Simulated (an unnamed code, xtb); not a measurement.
# Isomers of C3H8BOP in order of energy

3 gas-phase structures of C3H8BOP, from a drawn sample of its isomers (lower ones may exist). Each was relaxed with GFN2-xTB; where two conformers were screened, the lower at r2SCAN-D4/def2-SVP is listed:

A. `C=CB(P)OC`, a singlet
B. `OB(P)C1CC1`, a singlet
C. `C=CCOBP`, a singlet

Estimate their order in r2SCAN-D4/def2-SVP energy at these geometries, lowest first.

Calculated order at r2SCAN-D4/def2-SVP: B (0.0), A (10.6), C (19.9) kcal/mol.

Energies above the lowest of each column, in kcal/mol; the last columns are at PBE-D3(BJ)/def2-SVP geometries:

| structure | GFN2-xTB | HF/STO-3G | r2SCAN-D4/def2-SVP | PBE-D3(BJ)/def2-SVP | CCSD(T)/def2-SVP + ΔMP2/def2-TZVPP |
| --- | --- | --- | --- | --- | --- |
| B | 0.0 | 0.0 | 0.0 | 0.0 | 0.0 |
| A | 12.0 | 6.4 | 10.6 | 9.4 | 7.1 |
| C | 5.8 | 12.9 | 19.9 | 18.4 | 16.2 |

Every level run on B puts it lowest or level with the lowest. Flexible structures stand in one conformer each, not always the lowest. ΔMP2 is the change of the MP2 energy from the smaller to the larger basis.

Programs: unnamed code, xtb 6.7.1.

Wall time of the runs with 14 atoms in the input: unnamed code (15 runs), 0.37 to 60 s each. They ran on 2 threads of Intel Xeon at 2.7 GHz. The times give a sense of scale. The hosts were shared with other jobs. The unnamed code was a development build.
